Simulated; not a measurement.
`C[N](C)[Cd][OH]` + H–F → `[OH][Cd][F]` + `CNC` at 400 K and 1 bar (ligand exchange at a Cd–N bond).

Computed with an electronic-structure code on PBE0-D4/def2-TZVP structures; ΔE is electronic, products minus reactants. CCSD(T)/CBS is the MP2 limit (def2-TZVPP, def2-QZVPP) plus CCSD(T) − MP2 in def2-TZVPP, frozen cores. This one scheme is used for every species. def2 core potentials past Kr. For Cd outer-core shells are correlated without core-valence functions, which leaves a few kJ/mol of doubt a bond. One conformer a species, not always the lowest.

```tsv
species	CCSD(T)/CBS energy (Eh)	H − E (kJ/mol)	S (J/(mol·K))
`C[N](C)[Cd][OH]`	-377.88468	282.2	408.5
H–F	-100.39570	36.5	182.2
`[OH][Cd][F]`	-343.29729	57.9	305.7
`CNC`	-135.00321	264.6	293.2
```

H − E and S are ideal-gas, rigid-rotor, harmonic terms from PBE0-D4/def2-TZVP, for one conformer and one mirror image of each species. 1 Eh = 2625.50 kJ/mol, R = 8.31446 J/(mol·K).

Task: By hand: ΔE, ΔH, ΔS and ΔG.

Result: ΔE = (-343.29729) + (-135.00321) − (-377.88468) − (-100.39570) = -0.02012 Eh = -52.8 kJ/mol. Δ(H − E) = 57.9 + 264.6 − 282.2 − 36.5 = 3.8, so ΔH = -49.0 kJ/mol. ΔS = 305.7 + 293.2 − 408.5 − 182.2 = 8.2 J/(mol·K). ΔG = -49.0 − 400 × (8.2)/1000 = -52.3 kJ/mol.

Task: By hand: the equilibrium constant, and the temperature at which ΔG would vanish if ΔH and ΔS stayed fixed.

Result: log₁₀ K = −ΔG/(RT ln 10) = 6.8. ΔH and −TΔS have one sign here, so there is no such temperature.

The number of gas molecules stays the same, so ΔS is small and ΔH decides. A doubt of 5 kJ/mol in ΔE shifts log₁₀ K by 0.7 here. Other conformers and mirror images would add mixing entropy, several J/(mol·K) or more a flexible species. These are equilibria of isolated gas molecules and say nothing of rates. Largest T1 diagnostic: 0.017 (customary marks: 0.02 for closed shells, 0.045 for open ones).

ΔS is within the doubt of such terms, so its sign, and with it that verdict, could turn.

Wall-clock times of runs on species here (2 to 12 atoms): CCSD(T)/def2-QZVPP single point, 0.75 s on 2 threads; PBE0-D4/def2-TZVPP single point (4 runs), 0.15 to 3.1 s each on 2 to 4 threads; PBE0-D4/def2-TZVP relaxation (4 runs), 0.76 to 19 s each on 2 to 4 threads; MP2/def2-QZVPP single point (3 runs), 6.5 to 27 s each on 2 to 4 threads; CCSD(T)/def2-TZVPP single point (4 runs), 0.25 s to 10 min each on 2 to 4 threads; PBE0-D4/def2-TZVP vibrational analysis (4 runs), 1.2 s to 2.7 min each on 2 to 4 threads. The processor was Arm Neoverse V2 (where recorded). Some hosts were shared, so the times are rough. The program was a development build.
